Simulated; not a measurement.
All-electron atom: the seaborgium ion Sg+ in [Rn] 5f14 6d3 7s2.

Calculated with a radial shooting solver on a logarithmic mesh with Libxc functionals: scalar-relativistic Kohn-Sham, LDA (Slater exchange, Perdew-Wang correlation), spin-polarised, spherical densities, finite nucleus; open shells are filled with parallel spins first (spin-orbit coupling, left out, can overturn this in heavy ions); Fermi nuclear charge, rms radius 5.97 fm (estimated from 0.836 A^(1/3) + 0.57 fm).

Energy parts (Ry):
| part | energy |
|---|---|
| total | -80870.0907 |
| kinetic | 102406.4293 |
| electron-nucleus | -211362.9905 |
| Hartree | 29276.6008 |
| exchange-correlation | -1190.1303 |

Orbitals (lengths in bohr, moments of r in powers of bohr):
orbital  occ.  eigenvalue (Ry)      <r>
1s down     1        -12170.73  0.01088
1s up       1        -12170.73  0.01088
2s up       1        -2413.044  0.04561
2s down     1        -2413.039  0.04561
2p up       3        -1882.048  0.04466
2p down     3        -1882.043  0.04466
3s up       1        -636.5793   0.1184
3s down     1        -636.5774   0.1184
3p up       3        -493.6039   0.1263
3p down     3        -493.6020   0.1263
3d up       5        -396.0946   0.1160
3d down     5        -396.0915   0.1160
4s up       1        -176.0192   0.2532
4s down     1        -176.0154   0.2532
4p up       3        -129.6197   0.2798
4p down     3        -129.6160   0.2798
4d up       5        -92.48771   0.2888
4d down     5        -92.48341   0.2888
4f up       7        -56.40413   0.2763
4f down     7        -56.40015   0.2763
5s up       1        -43.22896   0.5056
5s down     1        -43.22067   0.5056
5p up       3        -28.00585   0.5792
5p down     3        -27.99811   0.5792
5d up       5        -14.87305   0.6617
5d down     5        -14.86413   0.6615
6s up       1         -7.37374    1.081
6s down     1         -7.32663    1.078
6p up       3         -3.68675    1.369
6p down     3         -3.60091    1.361
5f up       7         -2.87530   0.8643
5f down     7         -2.85030   0.8596
7s up       1         -1.10113    2.753
7s down     1         -1.00657    2.824
6d up       3         -0.93655    2.137
6d down     0         -0.82462    2.178

The highest occupied level is 6d up at -12.742 eV. The density falls to 0.001 e/bohr^3 at r = 4.43 bohr. Spin moment in Bohr magnetons: 3. Summed over all electrons, <r^2> = 71.86 bohr^2, which gives a Langevin (diamagnetic) susceptibility term of -56.9 x 10^-6 cm^3/mol.

The run behind this took 0.31 s of wall time on one thread (processor not recorded).
